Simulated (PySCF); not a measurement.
# Structure from NMR data

An unknown has the formula C₂H₄F₃PSi₂. Its calculated NMR data are:

1H NMR (400 MHz, computed): δ 4.64 (m, 1H), 2.28 (d, 1H), 1.71 (m, 2H).

13C{1H} NMR (computed): δ 110.2 (CH), 82.8 (C).

- structure optimised with GFN2-xTB
- NMR shieldings at PBE0/pcSseg-1/GIAO
- program: PySCF 2.14.0 with density-fitted response routines
- no relativistic terms, single conformer, no solvent, fast rotation and ring inversion assumed for equivalent nuclei

Scale: TMS for 1H (σref 31.72), 13C (σref 186.93) (reference shieldings calculated alike).

Problem. Propose a structure and justify it.

Solution. 
2 carbon signals for 2 carbons: no two carbons are equivalent. Carbon types of the structure: 1 × C, 1 × CH, leaving 3 H on heteroatoms. δC 110.2: terminal alkyne carbon. δC 82.8: alkyne carbon; sp carbons lie upfield of alkene carbons because the cylindrical π system leaves one tensor component strongly shielded. δH 4.64: hydrogen on a silicon bonded to C, P, Si. δH 2.28: hydrogen on a terminal alkyne carbon; it lies on the axis of the triple bond, in its shielding cone. δH 1.71: hydrogen on a phosphorus bonded to Si.

Structure: `C(#C)[Si@H](P)[Si](F)(F)F`.

The data come from this structure; uniqueness wasn't tested.

Splittings by 19F and 31P in the carbon and heteronuclear signals aren't shown, as no couplings were computed. Shifts are as computed. Against solution values, carbons near 30 ppm lie about +3 ppm off and those near 130 ppm about +5 ppm. Of 1211 compounds with measured shifts, 218 miss one by over three times the rms of a fit or turn the order of signals round; such compounds aren't used in these exercises. Multiplicities follow the n + 1 count of equivalent neighbours, as no J values were calculated; m marks all less simple cases, F and P coupling included.

Time and hardware: the PBE0/pcSseg-1 NMR shielding run behind this (12 atoms in its input) took 44 s (wall time) on one thread of Arm Neoverse N1, with a peak memory of 0.81 GiB. The host was shared with other jobs, which can slow a run.
